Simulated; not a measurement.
Reactions of AlBrFH2N (`[NH2][Al]([F])[Br]`).

Computed with an electronic-structure code on PBE0-D4/def2-TZVP structures; ΔE is electronic, products minus reactants. CCSD(T)/CBS adds triple-zeta CCSD(T) − MP2 to the extrapolated MP2 energy (def2 sets, frozen cores). This one scheme is used for every species. Functionals use def2-TZVPP. For Br outer-core shells are correlated without core-valence functions, which leaves a few kJ/mol of doubt a bond. Scalar relativity is left out up to krypton. Each species was taken in one conformer, which may not be the lowest.

```tsv
reaction	CCSD(T)/CBS(def2) (eV)
`[NH2][Al]([F])[Br]` + `CS[SiH](N)Cl` → `C[S][Al]([NH2])[F]` + `N[SiH](Cl)Br`	?
`[NH2][Al]([F])[Br]` + HCl → `[F][Al]([Cl])[Br]` + NH₃	-0.63
`[NH2][Al]([F])[Br]` + H₂ → `[NH2][AlH][Br]` + H–F	1.65
`[NH2][Al]([F])[Br]` + HBr → `[NH2][Al]([Br])[Br]` + H–F	0.17
`[NH2][Al]([F])[Br]` + NH₃ → `[NH2][Al]([NH2])[F]` + HBr	?
`[NH2][Al]([F])[Br]` + `[SiH3]N[SiH2]Cl` → `[NH2][Al]([F])[NH][SiH3]` + `Cl[SiH2]Br`	0.42
`[NH2][Al]([F])[Br]` + `N=[CH][AlH][OH]` → `[OH][Al]([F])[Br]` + `N=[CH][AlH][NH2]`	0.04
`[NH2][Al]([F])[Br]` + CH₃SH → `C[S][Al]([NH2])[F]` + HBr	0.61
```

**Question.** Fill in the missing values. (Best estimate.)

**Answer.** The program gave: `[NH2][Al]([F])[Br]` + `CS[SiH](N)Cl` → `C[S][Al]([NH2])[F]` + `N[SiH](Cl)Br`: +0.28 eV; `[NH2][Al]([F])[Br]` + NH₃ → `[NH2][Al]([NH2])[F]` + HBr: +0.79 eV.

Largest T1 diagnostic: 0.013, for `N=[CH][AlH][OH]`.

Wall-clock times of runs on species here (2 to 11 atoms): PBE0-D4/def2-TZVPP single point (20 runs), 0.05 to 13 s each; PBE0-D4/def2-TZVP vibrational analysis (18 runs), 0.15 s to 3.2 min each. They ran on 2 to 4 threads of various AMD EPYC, Arm Neoverse and Intel Xeon processors (where recorded). Some hosts were shared, and the program was a development build.
